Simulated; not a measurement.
Calculated with an electronic-structure code (gas phase, PBE0-D4/def2-TZVP geometries, no zero-point term in ΔE). CCSD(T)/CBS is the MP2 limit (def2-TZVPP, def2-QZVPP) plus CCSD(T) − MP2 in def2-TZVPP, frozen cores. DFT in def2-TZVPP. One conformer a species, not always the lowest.

Reaction (redistribution): `[CH3][Al]([CH3])[N]=C=O` + `BCN=C=C` → `[CH3][AlH][N]=C=O` + `BC(C)N=C=C`

Question: Is it downhill or uphill in electronic energy at CCSD(T)/CBS, and by how much? (Best estimate.)

Answer: Computed: Uphill: ΔE = +45.1 kJ/mol.

Question: What do these levels give: ωB97M-V, B2PLYP, PBE, CCSD/def2-TZVPP, HF/def2-QZVPP, CCSD/CBS(def2)? (Estimate.)

Answer: Computed: ωB97M-V 48.4, B2PLYP 48.1, PBE 51.6, CCSD/def2-TZVPP 43.8, HF/def2-QZVPP 41.8, CCSD/CBS(def2) 45.5 kJ/mol.

Largest T1 diagnostic among the species: 0.015.

The D4 term adds −3.2 kJ/mol with B3LYP and −1.6 kJ/mol with PBE0; it sums over pairs of atoms, weighted by their polarisabilities, and B3LYP, whose exchange is more repulsive, gets the larger term.

B3LYP here is the variant with VWN-RPA as its local correlation; programs differ in this.

Wall-clock times of runs on species here (9 to 14 atoms): PBE0-D4/def2-TZVPP single point (4 runs), 1.9 to 3.3 s each; CCSD(T)/def2-TZVPP single point (4 runs), 38 s to 14 min each. They ran on 2 to 4 threads of Arm Neoverse V2 (where recorded). Some hosts were shared, so the times are rough. The program was a development build.
